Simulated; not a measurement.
Computed with an electronic-structure code on PBE0-D4/def2-TZVP structures; ΔE is electronic, products minus reactants. CBS: MP2 limit from def2 TZ/QZ plus the TZ coupled-cluster correction, frozen cores. This one scheme is used for every species. For Ge outer-core shells are correlated without core-valence functions, which leaves a few kJ/mol of doubt a bond. Scalar relativity is left out up to krypton. One conformer a species, not always the lowest.

`[CH3][GeH]([NH2])[F]` + `F[SiH3]` → `[CH3][GeH]([F])[SiH2]F` + NH₃  (formal exchange of groups at a Ge–N bond)

```tsv
species	MP2/def2-QZVPP energy (Eh)
`[CH3][GeH]([NH2])[F]`	-2272.04425
`F[SiH3]`	-390.66367
`[CH3][GeH]([F])[SiH2]F`	-2606.21942
NH₃	-56.47584
```

Problem. Work out ΔE.

Solution. ΔE = (-2606.21942) + (-56.47584) − (-2272.04425) − (-390.66367) = 0.01266 Eh = +33.2 kJ/mol. CCSD(T)/CBS gives +25.9 kJ/mol.

Largest T1 diagnostic among the species: 0.012.

From PBE to PBE0 (25 % exact exchange), in def2-TZVPP and without D4, ΔE moves by +6.1 kJ/mol. In def2-TZVPP, CCSD(T) changes the Hartree–Fock value by −11.9 kJ/mol (the triples alone add −1.1 kJ/mol) and MP2 changes it by −6.2 kJ/mol.

Wall times of runs on species here: MP2/def2-QZVPP single point (2 runs), 4.4 to 24 s each. They ran on 2 to 4 threads of AMD EPYC 7R13 or Arm Neoverse V1, plus one NVIDIA H100 GPU for one of the runs. Shared hosts and GPUs; development build.
